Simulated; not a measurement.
Input:

Input:
```yaml
crystal:
  periodic: [false, false, false]
  atoms:
    - {symbol: Al, position_ang: [-0.00000000, -0.00000000, -0.53575021]}
    - {symbol: O, position_ang: [-0.00000000, -0.00000000, -2.24291911]}
    - {symbol: Cl, position_ang: [0.00000000, 0.00000000, 1.46518269]}
basis:
  gaussian:
    orbitals: def2-TZVPD
hamiltonian:
  xc: {name: B2GP-PLYP}
total_charge: 1
magnetization: {spin_polarized: true, initial_magnetization: 1}
correlation: {electrons: outside_noble_gas}
```

Task: Which total energy does the run end on?

Result: -777.20835 Eh (B2GP-PLYP/def2-TZVPD). The basis has 129 functions.
